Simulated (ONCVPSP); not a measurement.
**Cutoff test, Fm, ONCV**

| Item | Value |
| --- | --- |
| Element | fermium |
| Generator | ONCVPSP 4.0.1 |
| Type | optimised norm-conserving Vanderbilt (ONCV) |
| Functional | PBE |
| Relativity | scalar-relativistic |
| Frozen core | [Rn] |
| Valence charge | 14 |
| Reference configuration | 5f11.5 6d0.5 7s2 |
| Partial waves | 7s: rc 3.00 bohr, ncon 3, nbas 6, qcut 1.8 1/bohr, 2 projectors, debl 0.8 Ha; p scattering state at 0.1 Ha: rc 4.35 bohr, ncon 3, nbas 7, qcut 2 1/bohr, 1 projector; 6d: rc 4.00 bohr, ncon 3, nbas 7, qcut 4.3 1/bohr, 3 projectors, debl 0.3 Ha; 5f: rc 1.50 bohr, ncon 4, nbas 9, qcut 10.1 1/bohr, 2 projectors, debl 2.3 Ha |
| Local potential | polynomial inside 1.10 bohr (lpopt 5, dvloc0 1 Ha) |
| Core correction | polynomial model core, fcfact 0.65 |

In the p channel the program set the typed energies aside and used 0.050 Ha.

Question: For each optimised wave give the share of its norm inside rc, the residual kinetic energy above qcut (Ha) and the cutoffs (Ha) for errors of 10, 1, 0.1 and 0.01 mHa per electron.

Answer:

```
         wave  norm inside rc  residual KE  10 mHa  1 mHa  0.1 mHa  0.01 mHa
           7s           0.326      3.6e-03     1.2    3.9      9.7      18.8
s projector 2           0.288      7.7e-02     3.0    6.4     11.5      23.6
p projector 1           0.120      1.8e-05     0.3    0.7      1.5       2.7
           6d           0.675      6.0e-09     3.6    5.0      6.2       7.0
d projector 2           0.263      1.7e-08     3.9    5.3      6.5       7.4
d projector 3           0.234      4.8e-08     4.0    5.5      6.7       7.7
           5f           0.827      1.5e-04    40.6   46.3     58.4     152.2
f projector 2           0.062      1.4e-04    38.0   45.6     53.2     127.2
```

The occupied waves need 46 Ha and 58 Ha for 1 and 0.1 mHa. Note: ghosts flagged at negative energy: s at -327.6 eV, s at -33.0 eV, p at -240.4 eV, p at -11.2 eV (a further GHOST(-) flag falls on a real empty level of the atom); GHOST(+) flagged for d at 23.2 eV. A true bound ghost makes a file unfit for plane-wave use. 1 of 4 tests not solved or not reliable.

The ONCVPSP run behind this needed 8.9 s of wall time on one thread (processor not recorded).
